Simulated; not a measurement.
The numbers below are computed, except where a source is named.
These are the eigenvalues of the occupied orbitals of an atom or ion with whole-number occupations (eV). Level of theory: Dirac Kohn-Sham, LDA (Slater exchange, Perdew-Wang correlation), spin-unpolarised, spherical densities, point nucleus (a radial shooting solver on a logarithmic mesh with Libxc functionals).

| orbital | eigenvalue |
|---|---|
| 1s1/2 | -98423.70 |
| 2s1/2 | -17941.32 |
| 2p1/2 | -17264.23 |
| 2p3/2 | -14515.35 |
| 3s1/2 | -4431.266 |
| 3p1/2 | -4124.304 |
| 3p3/2 | -3502.660 |
| 3d3/2 | -3004.243 |
| 3d5/2 | -2874.049 |
| 4s1/2 | -1087.996 |
| 4p1/2 | -952.8961 |
| 4p3/2 | -796.3612 |
| 4d3/2 | -577.7339 |
| 4d5/2 | -548.5767 |
| 4f5/2 | -262.8580 |
| 4f7/2 | -255.8093 |
| 5s1/2 | -243.5740 |
| 5p1/2 | -194.4623 |
| 5p3/2 | -161.3947 |
| 5d3/2 | -90.9646 |
| 5d5/2 | -86.4507 |
| 6s1/2 | -61.4535 |
| 6p1/2 | -48.3460 |

Which element is it, and in what charge state? The configuration may be excited. Open shells, if any, fill j = l - 1/2 first.

Answer. Z = 86, radon, charge +4: Rn4+ in [Hg] 6p2. The list shows which subshells hold electrons but not how many an open one holds; the 1s level, -3617 hartree, gives Z - s = 85.1 by -(Z - s)^2/2, which with screening and relativity narrows Z to a few neighbours, and the depths of the outer levels then fix element, charge and occupations together.

The calculation behind this took 0.18 s (wall time) on one thread (processor not recorded).
